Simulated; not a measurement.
input.yaml

```yaml
crystal:
  periodic: [false, false, false]
  atoms:
    - { symbol: Ge, position_ang: [0.21473, 0.0, -0.104181] }
    - { symbol: F, position_ang: [0.241923, 0.0, 1.623732] }
    - { symbol: H, position_ang: [1.710886, 0.0, -0.514495] }
    - { symbol: H, position_ang: [-0.499583, 1.294926, -0.555244] }
    - { symbol: H, position_ang: [-0.499583, -1.294926, -0.555244] }
    - { symbol: Cl, position_ang: [-2.926125, 0.0, 1.263081] }
    - { symbol: H, position_ang: [-1.831646, 0.0, 2.03335] }
basis:
  gaussian: { orbitals: def2-SVP }
hamiltonian:
  xc: pbe
  dispersion: d4
relax:
  f_tol: 0.03
  max_steps: 50
```

Launched with:

```bash
$ dft run input.yaml --threads 2 --pin off --max-ram 3072MiB --backend cpu --events-out ev --progress --plain --runs-dir out
```

Hardware: 2 threads of Arm Neoverse V1 (shared host).

Question: Roughly how long does this run take, and how much memory?

Answer: 9.3 s, with a peak of 0.12 GiB, for 7 ionic steps.
